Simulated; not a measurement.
Molecule: C₄H₈N, charge -1, multiplicity 1. It need not be the lowest isomer of its formula. Whether it binds its extra electron was not tested at this geometry. 
Geometry from a B3LYP-D3(BJ)/def2-TZVP optimisation:
```xyz
13

C     -1.4861     0.2252     0.3302
C     -0.5409    -0.9895     0.1831
C      0.7097    -0.0503     0.1938
C     -0.3462     1.1342    -0.1738
N      1.7650    -0.4154    -0.6346
H     -1.7330     0.4224     1.3781
H     -2.4227     0.2106    -0.2375
H     -0.6087    -1.4330    -0.8142
H     -0.5899    -1.7876     0.9325
H      0.9530     0.1441     1.2712
H     -0.2241     2.1199     0.2936
H     -0.3543     1.2400    -1.2618
H      2.6060     0.0746    -0.3193
```
Charge -1, spin multiplicity 1.

Total electronic energies in hartree. Cores are frozen in the correlated levels unless marked. Spin-orbit coupling is left out. No relativistic terms. 

```json
[
 {"level": "HF/aug-cc-pVDZ", "program": "unnamed code", "energy (Eh)": "-210.49433"},
 {"level": "RI-HF/cc-pVTZ", "program": "unnamed code", "energy (Eh)": "-210.52803"},
 {"level": "RI-HF/cc-pVQZ", "program": "unnamed code", "energy (Eh)": "-210.54741"},
 {"level": "PBE-D3(BJ)/def2-TZVPD", "program": "unnamed code + dftd3", "energy (Eh)": "-211.73237"},
 {"level": "PBE-D4/def2-TZVPD", "program": "unnamed code + dftd4", "energy (Eh)": "-211.73336"},
 {"level": "revPBE-D3(BJ)/def2-TZVPD", "program": "unnamed code + dftd3", "energy (Eh)": "-211.96637"},
 {"level": "revPBE/def2-TZVPD", "program": "unnamed code", "energy (Eh)": "-211.94133"},
 {"level": "r2SCAN-D3(BJ)/def2-TZVPD", "program": "unnamed code + dftd3", "energy (Eh)": "-211.87231"},
 {"level": "PBE0/6-31G*", "program": "unnamed code", "energy (Eh)": "-211.63455"},
 {"level": "PBE0/def2-TZVPD", "program": "unnamed code", "energy (Eh)": "-211.74318"},
 {"level": "HSE06-D3(BJ)/def2-TZVPD", "program": "unnamed code + dftd3", "energy (Eh)": "-211.73649"},
 {"level": "wB97M-V/def2-TZVPD", "program": "unnamed code", "energy (Eh)": "-211.89384"},
 {"level": "B2GP-PLYP-D3(BJ)/def2-TZVPD", "program": "unnamed code + dftd3", "energy (Eh)": "-211.76160"},
 {"level": "MP2/STO-3G", "program": "unnamed code", "energy (Eh)": "-207.99552"},
 {"level": "MP2/aug-cc-pVDZ", "program": "unnamed code", "energy (Eh)": "-211.28828"},
 {"level": "MP2/cc-pVDZ", "program": "unnamed code", "energy (Eh)": "-211.20745"},
 {"level": "MP2/cc-pVTZ", "program": "unnamed code", "energy (Eh)": "-211.44879"},
 {"level": "RI-MP2/aug-cc-pVTZ", "program": "unnamed code", "energy (Eh)": "-211.48353"},
 {"level": "SCS-MP2/6-31G", "program": "unnamed code", "energy (Eh)": "-210.82751"},
 {"level": "CCSD/6-31G*", "program": "unnamed code", "energy (Eh)": "-211.18296"},
 {"level": "CCSD(T)/cc-pVDZ", "program": "unnamed code", "energy (Eh)": "-211.28644"},
 {"level": "CCSD(T)/cc-pwCVTZ", "program": "unnamed code", "energy (Eh)": "-211.53962"}
]
```

Totals of different functionals don't rank their quality; only differences between species are comparable.
